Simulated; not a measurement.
A relaxation, step by step

CH₅FOZn, singlet, PBE0-D4/def2-TZVP. Settings:

```yaml
hamiltonian: {xc: pbe0, dispersion: d4}
relax: {f_tol: 0.005, max_steps: 200}
```

Start, a step off a saddle point along its unstable mode:

```tsv
atom	x (Å)	y (Å)	z (Å)
Zn1	-0.0726	-0.5982	-0.5450
C2	0.3341	0.4071	1.1314
O3	-0.1247	-2.0710	-1.5454
H4	-0.3568	1.2940	-0.1999
F5	-0.6773	1.4769	-0.9487
H6	1.3931	0.1903	1.2467
H7	0.2282	1.4694	1.4427
H8	-0.2546	-0.1510	1.8549
H9	-0.4694	-2.0174	-2.4367
```

```tsv
step	energy less the last (meV)	largest force component (eV/Å)
1	951.3	8.877
3	115.9	1.104
5	57.1	1.336
7	28.4	0.306
9	26.9	0.100
11	25.9	0.040
13	23.7	0.072
15	22.7	0.061
17 (rejected trial)	22.0	0.381
19	14.3	0.085
21	10.3	0.279
23	2.4	0.054
25	2.3	0.074
27 (rejected trial)	5.9	0.580
29 (rejected trial)	0.4	0.096
31	0.1	0.040
33 (rejected trial)	0.0	0.011
34	0.0	0.001
```

Step 5, positions (Å) and forces (eV/Å):

```tsv
atom	x	y	z	Fx	Fy	Fz
Zn1	0.051	-0.791	-0.329	0.002	-0.298	-0.166
C2	0.423	0.229	1.268	-0.107	0.515	-0.030
O3	-0.153	-2.030	-1.596	0.049	0.048	0.159
H4	-0.506	1.559	-0.438	-0.457	-0.104	-1.289
F5	-0.818	1.455	-1.337	0.466	0.140	1.336
H6	1.486	0.170	1.508	0.030	-0.070	0.018
H7	0.192	1.310	1.241	0.044	-0.224	-0.003
H8	-0.149	-0.168	2.108	0.008	-0.075	0.032
H9	-0.526	-1.734	-2.425	-0.036	0.067	-0.057
```

Step 11, positions (Å) and forces (eV/Å):

```tsv
atom	x	y	z	Fx	Fy	Fz
Zn1	0.081	-0.832	-0.300	0.008	-0.012	0.004
C2	0.442	0.212	1.288	-0.016	0.026	-0.011
O3	-0.137	-2.029	-1.600	-0.009	0.018	-0.013
H4	-0.588	1.679	-0.516	-0.013	-0.010	-0.040
F5	-0.850	1.416	-1.365	0.010	0.009	0.039
H6	1.495	0.111	1.561	0.007	0.003	0.002
H7	0.243	1.288	1.215	0.013	-0.027	0.002
H8	-0.158	-0.162	2.121	-0.006	0.001	0.007
H9	-0.527	-1.682	-2.404	0.006	-0.009	0.010
```

Step 31, positions (Å) and forces (eV/Å):

```tsv
atom	x	y	z	Fx	Fy	Fz
Zn1	0.223	-0.850	-0.366	0.002	-0.004	0.000
C2	0.509	0.252	1.196	0.011	0.032	0.008
O3	0.092	-2.019	-1.700	-0.002	0.002	-0.001
H4	-0.882	1.562	-0.213	-0.017	-0.008	-0.039
F5	-1.239	1.387	-1.050	0.018	0.007	0.040
H6	1.137	-0.277	1.918	-0.015	0.013	-0.016
H7	1.029	1.185	0.949	-0.026	-0.039	0.017
H8	-0.429	0.490	1.709	0.028	-0.003	-0.010
H9	-0.441	-1.730	-2.443	0.001	-0.001	0.001
```

Last step (34):

Zn1  (0.223, -0.850, -0.365)
C2  (0.510, 0.251, 1.198)
O3  (0.089, -2.018, -1.700)
H4  (-0.881, 1.566, -0.219)
F5  (-1.233, 1.383, -1.056)
H6  (1.145, -0.274, 1.914)
H7  (1.019, 1.188, 0.952)
H8  (-0.427, 0.480, 1.716)
H9  (-0.445, -1.728, -2.441)
(Å)

Hardware: 8 CPU threads of a Oxide Virtual Turin-like, shared host. Wall time about 68 s.
